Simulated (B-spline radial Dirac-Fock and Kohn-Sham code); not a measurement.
Elastic scattering of 826 eV positrons by the free curium atom

Method: relativistic (Dirac) partial waves in the static field of the Dirac-Fock atom, without polarisation or absorption potentials. Computed with a B-spline atomic structure program.

| θ (°) | dσ/dΩ (Å²/sr) |
| --- | --- |
| 0 | 89.1 |
| 10 | 7.25 |
| 20 | 1.02 |
| 30 | 0.362 |
| 40 | 0.173 |
| 50 | 0.0973 |
| 60 | 0.0612 |
| 70 | 0.0417 |
| 80 | 0.0303 |
| 90 | 0.0231 |
| 100 | 0.0184 |
| 110 | 0.0152 |
| 120 | 0.0129 |
| 130 | 0.0113 |
| 140 | 0.0101 |
| 150 | 0.00935 |
| 160 | 0.00883 |
| 170 | 0.00853 |
| 180 | 0.00843 |

Q: What integrated cross sections go with this distribution?

A: The total elastic cross section is 3.94 Å², the first transport cross section 0.349 Å² and the second, weighted with (3/2) sin²θ, 0.641 Å². The mean deflection is ⟨1 − cos θ⟩ = 0.0887, and 2.2 % of the collisions scatter beyond 90°.
